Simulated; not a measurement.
Results of a calculation; reference values are marked as such.
Task: Species: Hs I. Configuration: [Rn] 5f14 6d7 7p1 (not the ground configuration). Code: a radial shooting solver on a logarithmic mesh with Libxc functionals. Model: non-relativistic Kohn-Sham, PBE, spin-polarised, spherical densities, point nucleus; open shells are filled with parallel spins first (spin-orbit coupling, left out, can overturn this in heavy ions); relativity is left out, which matters for an element this heavy. Some entries of the table are withheld. Estimate them.

orbital,occ.,eigenvalue (hartree),<r> (bohr)
1s up,1,-5150.389,0.01399
1s down,1,-5150.389,0.01399
2s up,1,-922.8540,0.05819
2s down,1,-922.8504,0.05819
2p up,3,-897.6391,0.04898
2p down,3,-897.6362,0.04898
3s up,1,-245.2738,0.1431
3s down,1,-245.2725,0.1431
3p up,3,-232.4894,0.1352
3p down,3,-232.4882,0.1352
3d up,5,-208.5904,0.1164
3d down,5,-208.5882,0.1164
4s up,1,-67.44455,0.2970
4s down,1,-67.44253,0.2970
4p up,3,-61.20709,0.2941
4p down,3,-61.20488,0.2941
4d up,5,-49.48941,0.2857
4d down,5,-49.48667,0.2857
4f up,7,-33.00154,0.2646
4f down,7,-32.99893,0.2646
5s up,1,-15.69602,0.5867
5s down,1,-15.69111,0.5868
5p up,3,-13.02411,0.6025
5p down,3,-13.01928,0.6025
5d up,5,-8.19782,0.6420
5d down,5,-8.19262,0.6418
6s up,1,-2.30250,1.277
6s down,1,-2.25663,1.271
5f up,7,(1),(2)
5f down,7,(3),(4)
6p up,3,-1.48766,1.407
6p down,3,-1.43447,1.400
6d up,5,-0.29401,1.993
6d down,2,-0.23102,2.013
7p up,1,(5),5.140

Result: 
(1) 5f up eigenvalue (hartree): -2.15427
(2) 5f up <r> (bohr): 0.7639
(3) 5f down eigenvalue (hartree): -2.14438
(4) 5f down <r> (bohr): 0.7617
(5) 7p up eigenvalue (hartree): -0.06886

The calculation behind this took 0.21 s on one thread (processor not recorded).
